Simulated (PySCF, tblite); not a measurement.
Species: C8H7PS.
Structure used (GFN2-xTB), in Å, numbered top down from 1:
```xyz
17
C8H7PS angstrom
C      4.8737   -0.4398   -0.5369
C      3.7161   -0.4603   -0.2069
C      2.3724   -0.4800    0.1686
P      1.7206   -1.4766    1.4170
C      0.0887   -0.8629    1.1792
C     -0.1285    0.0772    0.2206
C     -1.4065    0.7141   -0.1278
C     -2.4278    1.0070    0.9420
C     -2.6939   -0.0673   -0.0574
S      1.2684    0.5667   -0.6756
H      5.8849   -0.4332   -0.8135
H     -0.7169   -1.2353    1.7926
H     -1.3205    1.4380   -0.9293
H     -2.1891    0.7186    1.9541
H     -2.9793    1.9316    0.8704
H     -3.4312    0.1090   -0.8254
H     -2.6382   -1.0947    0.2679
```

The calculation used PBE0/pcSseg-1 in PySCF (dipole) on a GFN2-xTB geometry, gas phase.

Take the most abundant isotopes and a rigid rotor. The values belong to one conformer with, in the numbering `[CH:1]#[C:2][c:3]1[p:4][cH:5][c:6]([CH:7]2[CH2:8][CH2:9]2)[s:10]1`, C5–C6–C7–C8 35°.

Task: What are A, B and C (cm⁻¹)?

Result: Ia = 194.58, Ib = 845.43, Ic = 1000.48 u·Å²; 505379 MHz·u·Å²/I gives 2597, 597.8 and 505.1 MHz, that is A = 0.08664, B = 0.01994, C = 0.01685 cm⁻¹.

Task: What kind of rotor is it?

Result: A near-prolate asymmetric top; Ray's κ = -0.911.

Task: Is it planar, by Δ = Ic − Ia − Ib?

Result: Not planar: Δ = Ic − Ia − Ib = -39.52 u·Å². For a rigid frame Δ = −2 Σ m c², so Σ m c² = 19.76 u·Å² lies off the ab plane: 6.42 from hydrogen and 13.34 from heavier atoms. The atom farthest from that plane is 1.27 Å away.

Task: Give the other two planar moments, Paa and Pbb, and the rms extents of the mass along the axes.

Result: Paa = Σ m a² = (Ib + Ic − Ia)/2 = 825.66 and Pbb = Σ m b² = (Ia + Ic − Ib)/2 = 174.82 u·Å². With the mass M = 166.00 u, the rms extents √(P/M) along a, b and c are 2.23, 1.03, 0.35 Å.

Task: List the rotational levels J(Ka,Kc) to J = 4 (cm⁻¹).

Result: Above 0(0,0):
J = 1: 1(0,1) 0.0368, 1(1,1) 0.1035, 1(1,0) 0.1066
J = 2: 2(0,2) 0.1103, 2(1,2) 0.1740, 2(1,1) 0.1832, 2(2,1) 0.3833, 2(2,0) 0.3834
J = 3: 3(0,3) 0.2202, 3(1,3) 0.2796, 3(1,2) 0.2982, 3(2,2) 0.4937, 3(2,1) 0.4942, 3(3,1) 0.8350, 3(3,0) 0.8350
J = 4: 4(0,4) 0.3663, 4(1,4) 0.4204, 4(1,3) 0.4513, 4(2,3) 0.6408, 4(2,2) 0.6423, 4(3,2) 0.9823, 4(3,1) 0.9824, 4(4,1) 1.4599, 4(4,0) 1.4599

Task: Which lines would a microwave search look for?

Result: The dipole components are |μa| = 2.41 D, |μb| = 0.86 D, |μc| = 0.00 D; the mirror of this Cs structure is the ab plane, so μc vanishes by symmetry and there are no c-type lines. The squared components, which scale the intensities, stand as 1.00 : 0.13 (a : b). Some lines, for components of 0.1 D or more:

```json
{"type": "a", "branch": "Q", "J(Ka,Kc)": "3(1,2) ← 3(1,3)", "MHz": "556", "lower level (cm⁻¹)": "0.280"}
{"type": "a", "branch": "R", "J(Ka,Kc)": "2(0,2) ← 1(0,1)", "MHz": "2203", "lower level (cm⁻¹)": "0.037"}
{"type": "b", "branch": "Q", "J(Ka,Kc)": "3(1,2) ← 3(0,3)", "MHz": "2338", "lower level (cm⁻¹)": "0.220"}
{"type": "b", "branch": "R", "J(Ka,Kc)": "1(1,1) ← 0(0,0)", "MHz": "3102", "lower level (cm⁻¹)": "0.000"}
{"type": "a", "branch": "R", "J(Ka,Kc)": "3(0,3) ← 2(0,2)", "MHz": "3296", "lower level (cm⁻¹)": "0.110"}
{"type": "a", "branch": "R", "J(Ka,Kc)": "3(2,2) ← 2(2,1)", "MHz": "3309", "lower level (cm⁻¹)": "0.383"}
{"type": "a", "branch": "R", "J(Ka,Kc)": "3(1,2) ← 2(1,1)", "MHz": "3446", "lower level (cm⁻¹)": "0.183"}
{"type": "b", "branch": "R", "J(Ka,Kc)": "3(1,3) ← 2(0,2)", "MHz": "5078", "lower level (cm⁻¹)": "0.110"}
{"type": "b", "branch": "Q", "J(Ka,Kc)": "3(2,1) ← 3(1,2)", "MHz": "5877", "lower level (cm⁻¹)": "0.298"}
{"type": "b", "branch": "Q", "J(Ka,Kc)": "2(2,0) ← 2(1,1)", "MHz": "6002", "lower level (cm⁻¹)": "0.183"}
{"type": "b", "branch": "Q", "J(Ka,Kc)": "2(2,1) ← 2(1,2)", "MHz": "6277", "lower level (cm⁻¹)": "0.174"}
{"type": "b", "branch": "R", "J(Ka,Kc)": "2(2,1) ← 1(1,0)", "MHz": "8297", "lower level (cm⁻¹)": "0.107"}
{"type": "b", "branch": "R", "J(Ka,Kc)": "2(2,0) ← 1(1,1)", "MHz": "8393", "lower level (cm⁻¹)": "0.103"}
{"type": "b", "branch": "R", "J(Ka,Kc)": "3(2,2) ← 2(1,1)", "MHz": "9307", "lower level (cm⁻¹)": "0.183"}
{"type": "b", "branch": "Q", "J(Ka,Kc)": "3(3,0) ← 3(2,1)", "MHz": "10216", "lower level (cm⁻¹)": "0.494"}
{"type": "b", "branch": "R", "J(Ka,Kc)": "3(3,0) ← 2(2,1)", "MHz": "13540", "lower level (cm⁻¹)": "0.383"}
```

Task: Estimate the classical rotational partition function at 25 K, 100 K and 500 K.

Result: Point group Cs, symmetry number σ = 1; q = (√π/σ)·√((kT/h)³/(ABC)), k/h = 20836.6 MHz/K: 23800 at 25 K, 190000 at 100 K, 2130000 at 500 K.

Its GFN2-xTB frequencies are all real (lowest 45 cm⁻¹). These are rigid-rotor constants of the computed structure; measured ground-state constants (B0) also hold zero-point vibration.

Rough CPU time on one thread of a shared machine: about 2 min. This is the PBE0/pcSseg-1 job that gave the dipole, with the shieldings it also computed.

One of the runs behind this, the PBE0/pcSseg-1 NMR shielding run (17 atoms in its input), took 2 min on one thread (processor not recorded).
